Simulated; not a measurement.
`CO[SiH](F)[SiH3]` and `F[SiH]([SiH3])O[SiH3]` differ in one atom or group.

PBE0-D4/def2-TZVP geometries, multiplicity 1. Each molecule was computed in one conformer, which needn't be the lowest.

| property | `CO[SiH](F)[SiH3]` |
| --- | --- |
| HOMO energy (PBE0/def2-TZVPP) / eV | -8.24 |
| LUMO energy (B3LYP/def2-TZVPP) / eV | -0.27 |
| HOMO–LUMO gap (ωB97M-V/def2-TZVPP) / eV | 11.98 |
| size of the dipole moment (PBE/def2-TZVPP) / D | 1.42 |
| HOMO–LUMO gap (PBE/def2-TZVPP) / eV | 6.03 |
| zero-point energy (PBE0-D4/def2-TZVP) / kJ/mol | 208.0 |

Q: What does the change do to each property? (Best estimate.)

A: The calculation gave: 
| property | `F[SiH]([SiH3])O[SiH3]` | shift |
| --- | --- | --- |
| HOMO energy (PBE0/def2-TZVPP) / eV | -8.12 | 0.12 |
| LUMO energy (B3LYP/def2-TZVPP) / eV | -0.63 | -0.36 |
| HOMO–LUMO gap (ωB97M-V/def2-TZVPP) / eV | 11.48 | -0.50 |
| size of the dipole moment (PBE/def2-TZVPP) / D | 1.15 | -0.27 |
| HOMO–LUMO gap (PBE/def2-TZVPP) / eV | 5.59 | -0.44 |
| zero-point energy (PBE0-D4/def2-TZVP) / kJ/mol | 175.4 | -32.6 |

With PBE0 the HOMO rises by 0.12 eV and the LUMO falls by 0.35 eV, so the gap narrows by about 0.47 eV. PBE moves the HOMO by 0.09 eV and ωB97M-V by 0.12 eV. Dipoles are sizes alone; their direction can turn.

B3LYP here is the variant with VWN-RPA as its local correlation; programs differ in this.

Wall-clock times of runs on species here (12 atoms): PBE0-D4/def2-TZVPP single point (2 runs), 3.5 to 4.3 s each; B97M-V/def2-TZVPP single point (2 runs), 12 s each; PBE0-D4/def2-TZVP relaxation (2 runs), 49 to 78 s each; PBE0-D4/def2-TZVP vibrational analysis (2 runs), 2.8 to 3.5 min each. They ran on 4 threads of Arm Neoverse V1. The hosts were shared, so the times are rough. The program was a development build.
